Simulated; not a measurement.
Q: Neutral oganesson, 118 electrons, occupied as [Rn] 5f14 6d10 7s2 7p6 (a chosen configuration; the ground configuration is not known). Method: non-relativistic Kohn-Sham, exchange-only B88, spin-polarised, spherical densities, point nucleus; relativity is left out, which matters for an element this heavy; computed with a radial shooting solver on a logarithmic mesh with Libxc functionals. Some entries of the table are withheld. Estimate them.

orbital,occ.,eigenvalue (eV),r(max) (bohr)
1s,2,-168447.3,0.008502
2s,2,-30755.35,0.04570
2p,6,-29993.62,(1)
3s,2,-8457.500,0.1217
3p,6,-8064.051,0.1135
3d,10,(2),0.08756
4s,2,-2479.406,0.2573
4p,6,-2282.400,0.2526
4d,10,-1911.227,(3)
4f,14,-1386.748,0.1939
5s,2,-657.1596,(4)
5p,6,-568.1509,0.5027
5d,10,-404.8757,0.5135
5f,14,-190.8385,0.5314
6s,2,-131.2016,0.9671
6p,6,-98.5507,1.013
6d,10,-44.0695,1.137
7s,2,-13.8942,2.106
7p,6,-6.3810,2.402

A: 
(1) 2p r(max) (bohr): 0.03527
(2) 3d eigenvalue (eV): -7327.756
(3) 4d r(max) (bohr): 0.2384
(4) 5s r(max) (bohr): 0.4971

Cost: the calculation behind this took 0.52 s of wall time on one thread (processor not recorded).
